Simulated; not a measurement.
Results of a calculation; reference values are marked as such.
Species: Fr10+. Configuration: [Kr] 4d10 4f14 5s1.75 5p6 5d9.25 (fractional occupations, a model configuration). Code: a radial shooting solver on a logarithmic mesh with Libxc functionals. Model: scalar-relativistic Kohn-Sham, SOGGA, spin-polarised, spherical densities, finite nucleus; open shells are filled with parallel spins first (spin-orbit coupling, left out, can overturn this in heavy ions); Fermi nuclear charge, rms radius 5.6951 fm.

Normalised radial functions P(r) = r R(r), r in bohr:

```
   r/bohr * 5d up, o 5d down, + 6s down (the largest magnitude, 1.16, reaches the edge; | marks zero, & curves that meet)
0.0005785                             &+
0.0007715                             &+
 0.001021                             &+
 0.001362                             & +
 0.001816                             & +
 0.002403                             & +
 0.003205                             &  +
 0.004274                             &  +
 0.005656                             &  +
 0.007543                             &  +
  0.01006                             & +
  0.01331                             &+
  0.01775                             +&
  0.02349                           + |&
  0.03133                         +   |  &
  0.04179                        +    |    &
  0.05529                          +  |      &
  0.07375                             |+        &
  0.09836                             |     +   &
   0.1301                             |     +&
   0.1736                            &|+
   0.2315                  &  +       |
   0.3063              &      +       |
   0.4086                      &      | +
   0.5449                             |        &   +
    0.721                             |         +             &
   0.9616                      +      |                          &
    1.283       +                     |                  &
    1.697        +                    |       *o
    2.263                   +         | &
    3.019                           + &
    3.994                             &
```

5d up: eigenvalue -193.98 eV, 2 radial nodes at r = 0.168, 0.468 bohr, <r> = 0.978 bohr, 90 % of the charge inside 1.41 bohr. 5d down: eigenvalue -193.04 eV, 2 radial nodes at r = 0.168, 0.468 bohr, <r> = 0.979 bohr, 90 % of the charge inside 1.42 bohr. 6s down (empty): eigenvalue -147.49 eV, 5 radial nodes at r = 0.0170, 0.0690, 0.177, 0.393, 0.862 bohr, <r> = 1.50 bohr, 90 % of the charge inside 2.09 bohr.

Run time: the calculation behind this needed 0.28 s (wall time) on one thread (processor not recorded).
